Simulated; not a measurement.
The gradient vanishes at this geometry of AlGaH4 (point group Cs).

```xyz
6

Al     0.3317    -0.0262    -0.9654
Ga    -0.4288    -0.6355     1.2948
H     -0.7567    -0.2906    -2.0968
H     -0.9983    -0.0116     2.6632
H      1.9164     0.0057    -1.1155
H     -0.2257     1.0819     0.2193
```
Charge 0, spin multiplicity 1.

Problem. Is this stationary point a minimum or a saddle point for PBE/def2-TZVP, restricted? Give the evidence from the Hessian.

Solution. Minimum. Harmonic wavenumbers (cm⁻¹): 202, 249, 407, 425, 442, 668, 700, 847, 1452, 1789, 1874, 1892.
